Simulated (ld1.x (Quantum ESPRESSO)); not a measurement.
Before and after: TM potential for Bk

Bk (Z = 97), norm-conserving Troullier–Martins (Kleinman–Bylander form), made with ld1.x (Quantum ESPRESSO) 7.5 (PBE, scalar-relativistic). Core [Rn], reference 5f8 6d1 7s2 7p0. Waves: 7p (bound, empty): rc 3.35 bohr; 6d (bound): rc 3.05 bohr; 5f (bound): rc 1.45 bohr; 7s (bound): rc 2.50 bohr. Local part: the s channel. Core correction: a·sin(br)/r model core inside 1.15 bohr.

Change: wave 6d (bound): rc 3.05 bohr becomes 6d (bound): rc 1.94 bohr.

Cutoffs: the cutoffs (Ry, on a coarse ladder) from which the occupation-weighted sum of valence levels, in a spherical-Bessel basis at the reference potential, stays within 10 and 1 mRy of its value at 400 Ry; they do not see the model core or the augmentation charge, which bear on the density cutoff. Errors are all-electron minus pseudo energies relative to the spin-unpolarised reference configuration.

**Question.** What does the change do?

**Answer.** The potential gets neither clearly harder nor softer (140 Ry and 160 Ry → 140 Ry and 160 Ry); the errors of the 7 common tests hardly move; neither file shows a bound ghost at the reference potential, the only one tested.

```csv
quantity,base,changed
"cutoff, loose",140 Ry,140 Ry
"cutoff, tight",160 Ry,160 Ry
bound ghosts,none,none
"error for 5f9 6d0 7s2 7p0, meV [ΔE -4.22 eV]",-691,-701
"error for 5f9 6d0 7s1 7p0, meV [ΔE 2.31 eV]",-750,-760
"error for 5f9 6d0 7s0 7p0, meV [ΔE 14.49 eV]",-795,-806
"error for 5f9 6d0.5 7s1.5 7p0, meV [ΔE -2.69 eV]",-749,-756
"error for 5f9 6d1 7s1 7p0, meV [ΔE -1.17 eV]",-808,-812
"error for 5f8 6d0 7s2 7p0, meV [ΔE 5.11 eV]",-20,-19
"error for 5f8 6d0 7s0 7p0, meV [ΔE 39.09 eV]",-297,-295
s: phases at 3.65 bohr within 0.05 rad from the reference energy up to (Ry; the scan ends near 5),0.8,0.8
p: phases at 3.65 bohr within 0.05 rad from the reference energy up to (Ry; the scan ends near 5),0.2,0.2
d: phases at 3.65 bohr within 0.05 rad from the reference energy up to (Ry; the scan ends near 5),1.3,1.2
f: phases at 3.65 bohr within 0.05 rad from the reference energy up to (Ry; the scan ends near 5),0.4,0.4
```

Base: These tests converged, but a pseudo level misses the all-electron one widely, so the file describes the atom poorly there or has found another state: 5f9 6d0 7s2 7p0: 5f by 1.3 eV; 5f9 6d0.5 7s1.5 7p0: 5f by 1.3 eV; 5f9 6d1 7s1 7p0: 5f by 1.3 eV. Changed file: These tests converged, but a pseudo level misses the all-electron one widely, so the file describes the atom poorly there or has found another state: 5f9 6d0 7s2 7p0: 5f by 1.3 eV; 5f9 6d0.5 7s1.5 7p0: 5f by 1.3 eV; 5f9 6d1 7s1 7p0: 5f by 1.3 eV.

Of two timed runs behind this, the shorter needed 3.3 s of wall time and the longer 4.8 s, on one thread (processor not recorded).
